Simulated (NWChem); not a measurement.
```tsv
	SMILES	formula	geometry optimised at
A	[O]=[W](=[O])=[O]	WO3	PBE0/def2-SVP
B	[GaH2][AsH2]	GaAsH4	PBE-D3(BJ)/def2-SVP
C	[Ge]=[Se]	GeSe, singlet	PBE0-D3(BJ)/def2-TZVP
D	[NH2][Sn][OH]	SnNH3O, singlet	PBE0/def2-SVP
```

Rank by dipole moment, lowest first, as NWChem gives it at BHandHLYP/def2-SVP; def2 core potentials past Kr. Flexible species stand in one conformer each, which need not be the lowest.

B (0.51 D), C (1.91 D), D (2.40 D), A (6.33 D)
